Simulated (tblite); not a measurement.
Species: C₃H₁₆Si₄.
Numbering: `[CH3:1][SiH2:2][C@H:3]([SiH3:4])[SiH2:5][CH2:6][SiH3:7]` (hydrogens: H8, H9, H10 on C1; H11, H12 on Si2; H13 on C3; H14, H15, H16 on Si4; H17, H18 on Si5; H19, H20 on C6; H21, H22, H23 on Si7)

Computed with GFN2-xTB (tblite), gas phase: L-BFGS steps from a force-field or distance-geometry start until the largest atomic force falls under 0.01 eV/Å.

Geometry at step 1:
```
atom  x, y, z in Å
C1      2.8233   -0.7359   -0.7679
Si2     1.7581    0.8133   -0.9870
C3      0.3988    0.7516    0.3105
Si4     1.1145    0.5714    2.0393
Si5    -0.6310   -0.8138    0.1237
C6     -2.0736   -0.6137   -1.0541
Si7    -3.4228    0.3433   -0.1520
H8      3.8682   -0.4175   -0.7747
H9      2.6663   -1.4156   -1.6130
H10     2.5843   -1.2126    0.1949
H11     1.1846    0.8305   -2.3361
H12     2.6243    1.9797   -0.8134
H13    -0.2088    1.6558    0.2751
H14     2.0101    1.6674    2.3897
H15     1.7772   -0.7399    2.0743
H16    -0.0457    0.4506    2.9458
H17    -1.1803   -1.1047    1.4516
H18     0.2535   -1.8851   -0.3200
H19    -1.8077   -0.1511   -2.0007
H20    -2.4461   -1.6195   -1.2454
H21    -4.6857   -0.2959   -0.5323
H22    -3.1610    0.2014    1.2831
H23    -3.4052    1.7673   -0.4811
```

**Question.** What forces act on the atoms?

**Answer.** 
```csv
atom,Fx (eV/Å),Fy (eV/Å),Fz (eV/Å)
C1,0.097,0.133,-0.098
Si2,0.055,0.049,-0.199
C3,0.008,0.185,0.084
Si4,-0.160,-0.092,0.430
Si5,0.143,-0.026,-0.090
C6,-0.170,-0.113,-0.037
Si7,-0.205,0.030,-0.003
H8,-0.131,-0.387,0.079
H9,0.140,0.008,0.518
H10,0.346,-0.005,-0.738
H11,-0.034,0.080,-0.118
H12,0.011,0.209,-0.002
H13,-0.052,-0.066,-0.095
H14,0.035,0.010,0.083
H15,0.097,0.164,0.245
H16,0.301,0.209,0.087
H17,-0.048,-0.359,0.001
H18,-0.015,-0.281,0.005
H19,0.035,-0.133,0.028
H20,0.008,0.097,-0.249
H21,-0.128,0.161,0.089
H22,-0.294,0.091,0.035
H23,-0.040,0.037,-0.058
```

The largest, 0.82 eV/Å, acts on H10; the rms over all components is 0.185 eV/Å. The forces sum to zero within rounding, as they must for an isolated molecule in no field.

**Question.** Give the force on H10 in Eh/bohr and in nN.

**Answer.** 0.815 eV/Å ÷ 51.422 = 0.01585 Eh/bohr, and 0.815 eV/Å × 1.602 = 1.31 nN.

**Question.** How far is this geometry from the end of the optimisation?

**Answer.** 0.507 eV above it, and 0.862 Å rms away after alignment. The bonds farthest from their final lengths, with half the difference of the two atoms' forces along the bond (positive lengthens):

```
   bond  now (Å)  final (Å)  force along bond (eV/Å)
 Si5–C6    1.873      1.900                    +0.10
 Si2–C3    1.880      1.906                    +0.11
 C3–Si4    1.880      1.901                    +0.14
 C3–Si5    1.883      1.902                    +0.06
 C1–H10    1.101      1.086                    -0.28
Si5–H18    1.458      1.473                    +0.03
```

The angle farthest from its final value is Si4–C3–Si5, 102.7° against 111.3°.

Of the 6 listed bonds off by 0.010 Å or more, this force points towards the final length in 6.

What follows is the cost of the whole relaxation. The run took 4.7 s wall on an Arm Neoverse N1 with one thread, no GPU, on a shared host.
